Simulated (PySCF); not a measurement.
Isomers of C6H13NO2Si.

All values: PBE0/pcSseg-1 (PySCF) at GFN2-xTB geometries, gas phase, one conformer each.

(1) Rank by the highest Hirshfeld charge on any atom, lowest value first.
A. `[CH3:1][CH2:2][C@@:3]1(/[CH:4]=[N:5]/[CH3:6])[CH2:7][O:8][SiH2:9][O:10]1` with C1–C2–C3–C4 57°, C2–C3–C4–N5 72°, C2–C3–C7–O8 141°, C3–C7–O8–Si9 -17°, C7–O8–Si9–O10 6°, O8–Si9–O10–C3 8°
B. `[CH3:1][C@@H:2]([SiH3:3])[C@@:4]([CH3:5])([CH:6]=[O:7])[C:8]([NH2:9])=[O:10]` with C1–C2–C4–C5 46°, C2–C4–C6–O7 179°, C2–C4–C8–N9 169°, C4–C8–N9–H 173° and 17°
C. `[CH2:1]=[CH:2][CH2:3][NH:4][C:5](=[O:6])[C@H:7]([CH3:8])[O:9][SiH3:10]` with C1–C2–C3–N4 8°, C2–C3–N4–C5 -110°, C3–N4–C5–O6 -5°, N4–C5–C7–C8 -77°, C5–C7–O9–Si10 23°
D. `[CH3:1][SiH2:2][C@H:3]([O:4][CH:5]1[CH2:6][CH2:7]1)[C:8]([NH2:9])=[O:10]` with C1–Si2–C3–O4 179°, Si2–C3–O4–C5 154°, C3–O4–C5–C6 -152°, Si2–C3–C8–N9 96°, C3–C8–N9–H 2° and -177°
E. `[CH2:1]=[CH:2][CH2:3][O:4][Si@:5]([NH2:6])([OH:7])[C:8](=[CH2:9])[CH3:10]` with C1–C2–C3–O4 124°, C2–C3–O4–Si5 -67°, C3–O4–Si5–N6 -23°, O4–Si5–N6–H -171° and 57°, O4–Si5–O7–H 51°
F. `[CH3:1][C:2](=[O:3])[NH:4][SiH:5]1[CH2:6][CH2:7][O:8][CH2:9][CH2:10]1` with C1–C2–N4–Si5 -178°, C2–N4–Si5–C6 178°, N4–Si5–C6–C7 163°, Si5–C6–C7–O8 -58°, C6–C7–O8–C9 74°, C7–O8–C9–C10 -72°

(2) Rank by dipole moment, lowest first.
A. `[CH3:1][SiH2:2][C@H:3]([O:4][CH:5]1[CH2:6][CH2:7]1)[C:8]([NH2:9])=[O:10]` with C1–Si2–C3–O4 179°, Si2–C3–O4–C5 154°, C3–O4–C5–C6 -152°, Si2–C3–C8–N9 96°, C3–C8–N9–H 2° and -177°
B. `[CH3:1][C@@H:2]([SiH3:3])[C@@:4]([CH3:5])([CH:6]=[O:7])[C:8]([NH2:9])=[O:10]` with C1–C2–C4–C5 46°, C2–C4–C6–O7 179°, C2–C4–C8–N9 169°, C4–C8–N9–H 173° and 17°
C. `[CH3:1][CH2:2][C@@:3]1(/[CH:4]=[N:5]/[CH3:6])[CH2:7][O:8][SiH2:9][O:10]1` with C1–C2–C3–C4 57°, C2–C3–C4–N5 72°, C2–C3–C7–O8 141°, C3–C7–O8–Si9 -17°, C7–O8–Si9–O10 6°, O8–Si9–O10–C3 8°
D. `[CH2:1]=[N:2][SiH2:3][C@@H:4]([CH3:5])[CH2:6][O:7][C:8]([CH3:9])=[O:10]` with C1–N2–Si3–C4 -123°, N2–Si3–C4–C5 136°, Si3–C4–C6–O7 55°, C4–C6–O7–C8 -124°, C6–O7–C8–C9 177°
E. `[CH3:1][C:2](=[O:3])[NH:4][SiH:5]1[CH2:6][CH2:7][O:8][CH2:9][CH2:10]1` with C1–C2–N4–Si5 -178°, C2–N4–Si5–C6 178°, N4–Si5–C6–C7 163°, Si5–C6–C7–O8 -58°, C6–C7–O8–C9 74°, C7–O8–C9–C10 -72°
F. `[CH2:1]=[CH:2][CH2:3][O:4][Si@:5]([NH2:6])([OH:7])[C:8](=[CH2:9])[CH3:10]` with C1–C2–C3–O4 124°, C2–C3–O4–Si5 -67°, C3–O4–Si5–N6 -23°, O4–Si5–N6–H -171° and 57°, O4–Si5–O7–H 51°

(3) Rank by LUMO energy, highest first.
A. `[CH2:1]=[CH:2][CH2:3][NH:4][C:5](=[O:6])[C@H:7]([CH3:8])[O:9][SiH3:10]` with C1–C2–C3–N4 8°, C2–C3–N4–C5 -110°, C3–N4–C5–O6 -5°, N4–C5–C7–C8 -77°, C5–C7–O9–Si10 23°
B. `[CH3:1][C@@H:2]([SiH3:3])[C@@:4]([CH3:5])([CH:6]=[O:7])[C:8]([NH2:9])=[O:10]` with C1–C2–C4–C5 46°, C2–C4–C6–O7 179°, C2–C4–C8–N9 169°, C4–C8–N9–H 173° and 17°
C. `[CH3:1][CH2:2][C@@:3]1(/[CH:4]=[N:5]/[CH3:6])[CH2:7][O:8][SiH2:9][O:10]1` with C1–C2–C3–C4 57°, C2–C3–C4–N5 72°, C2–C3–C7–O8 141°, C3–C7–O8–Si9 -17°, C7–O8–Si9–O10 6°, O8–Si9–O10–C3 8°
D. `[CH2:1]=[N:2][SiH2:3][C@H:4]([CH3:5])[CH2:6][C:7](=[O:8])[O:9][CH3:10]` with C1–N2–Si3–C4 -118°, N2–Si3–C4–C5 -155°, Si3–C4–C6–C7 -56°, C4–C6–C7–O8 96°, C6–C7–O9–C10 176°
E. `[CH2:1]=[CH:2][CH2:3][O:4][Si@:5]([NH2:6])([OH:7])[C:8](=[CH2:9])[CH3:10]` with C1–C2–C3–O4 124°, C2–C3–O4–Si5 -67°, C3–O4–Si5–N6 -23°, O4–Si5–N6–H -171° and 57°, O4–Si5–O7–H 51°
F. `[CH3:1][C:2](=[O:3])[NH:4][SiH:5]1[CH2:6][CH2:7][O:8][CH2:9][CH2:10]1` with C1–C2–N4–Si5 -178°, C2–N4–Si5–C6 178°, N4–Si5–C6–C7 163°, Si5–C6–C7–O8 -58°, C6–C7–O8–C9 74°, C7–O8–C9–C10 -72°

Answers

(1) B (+0.265 e), C (+0.327 e), D (+0.343 e), F (+0.384 e), A (+0.465 e), E (+0.489 e).

(2) C (1.23 D), F (2.27 D), A (2.53 D), D (2.92 D), B (3.13 D), E (3.29 D).

(3) F (0.41 eV), A (0.04 eV), E (-0.16 eV), C (-0.31 eV), D (-0.71 eV), B (-1.51 eV).

All values together:

| SMILES | μ (D) | HOMO (eV) | LUMO (eV) | lowest IAO charge (e) | highest IAO charge (e) | lowest Hirshfeld charge (e) | highest Hirshfeld charge (e) |
| --- | --- | --- | --- | --- | --- | --- | --- |
| C=N[SiH2][C@@H](C)COC(C)=O | 2.92 | -6.96 | -0.78 | -0.513 (N) | +0.871 (Si) | -0.267 (O) | +0.356 (Si) |
| CC[C@@]1(/C=N/C)CO[SiH2]O1 | 1.23 | -7.28 | -0.31 | -0.661 (O) | +1.218 (Si) | -0.246 (O) | +0.465 (Si) |
| C=CCO[Si@](N)(O)C(=C)C | 2.27 | -7.06 | -0.16 | -0.868 (N) | +1.492 (Si) | -0.330 (N) | +0.489 (Si) |
| CC(=O)N[SiH]1CCOCC1 | 3.29 | -7.20 | 0.41 | -0.609 (N) | +1.026 (Si) | -0.261 (O) | +0.384 (Si) |
| C[SiH2][C@H](OC1CC1)C(N)=O | 2.53 | -6.99 | 0.48 | -0.723 (C) | +0.790 (Si) | -0.302 (O) | +0.343 (Si) |
| C[C@@H]([SiH3])[C@@](C)(C=O)C(N)=O | 3.13 | -7.64 | -1.51 | -0.485 (N) | +0.603 (Si) | -0.220 (O) | +0.265 (Si) |
| C=N[SiH2][C@H](C)CC(=O)OC | 1.36 | -6.82 | -0.71 | -0.526 (N) | +0.867 (Si) | -0.248 (O) | +0.351 (Si) |
| C=CCNC(=O)[C@H](C)O[SiH3] | 5.09 | -7.53 | 0.04 | -0.630 (O) | +0.858 (Si) | -0.219 (O) | +0.327 (Si) |

Conformers: `[CH2:1]=[N:2][SiH2:3][C@@H:4]([CH3:5])[CH2:6][O:7][C:8]([CH3:9])=[O:10]` with C1–N2–Si3–C4 -123°, N2–Si3–C4–C5 136°, Si3–C4–C6–O7 55°, C4–C6–O7–C8 -124°, C6–O7–C8–C9 177°; `[CH3:1][CH2:2][C@@:3]1(/[CH:4]=[N:5]/[CH3:6])[CH2:7][O:8][SiH2:9][O:10]1` with C1–C2–C3–C4 57°, C2–C3–C4–N5 72°, C2–C3–C7–O8 141°, C3–C7–O8–Si9 -17°, C7–O8–Si9–O10 6°, O8–Si9–O10–C3 8°; `[CH2:1]=[CH:2][CH2:3][O:4][Si@:5]([NH2:6])([OH:7])[C:8](=[CH2:9])[CH3:10]` with C1–C2–C3–O4 124°, C2–C3–O4–Si5 -67°, C3–O4–Si5–N6 -23°, O4–Si5–N6–H -171° and 57°, O4–Si5–O7–H 51°; `[CH3:1][C:2](=[O:3])[NH:4][SiH:5]1[CH2:6][CH2:7][O:8][CH2:9][CH2:10]1` with C1–C2–N4–Si5 -178°, C2–N4–Si5–C6 178°, N4–Si5–C6–C7 163°, Si5–C6–C7–O8 -58°, C6–C7–O8–C9 74°, C7–O8–C9–C10 -72°; `[CH3:1][SiH2:2][C@H:3]([O:4][CH:5]1[CH2:6][CH2:7]1)[C:8]([NH2:9])=[O:10]` with C1–Si2–C3–O4 179°, Si2–C3–O4–C5 154°, C3–O4–C5–C6 -152°, Si2–C3–C8–N9 96°, C3–C8–N9–H 2° and -177°; `[CH3:1][C@@H:2]([SiH3:3])[C@@:4]([CH3:5])([CH:6]=[O:7])[C:8]([NH2:9])=[O:10]` with C1–C2–C4–C5 46°, C2–C4–C6–O7 179°, C2–C4–C8–N9 169°, C4–C8–N9–H 173° and 17°; `[CH2:1]=[N:2][SiH2:3][C@H:4]([CH3:5])[CH2:6][C:7](=[O:8])[O:9][CH3:10]` with C1–N2–Si3–C4 -118°, N2–Si3–C4–C5 -155°, Si3–C4–C6–C7 -56°, C4–C6–C7–O8 96°, C6–C7–O9–C10 176°; `[CH2:1]=[CH:2][CH2:3][NH:4][C:5](=[O:6])[C@H:7]([CH3:8])[O:9][SiH3:10]` with C1–C2–C3–N4 8°, C2–C3–N4–C5 -110°, C3–N4–C5–O6 -5°, N4–C5–C7–C8 -77°, C5–C7–O9–Si10 23°.

Timing: 8 timed runs behind this (PBE0/pcSseg-1 NMR shielding; inputs of 23 atoms) took 65 s to 2.7 min of wall time each (median 94 s), on one thread of various Arm Neoverse and Intel Xeon processors. The hosts were shared with other jobs, which can slow a run.
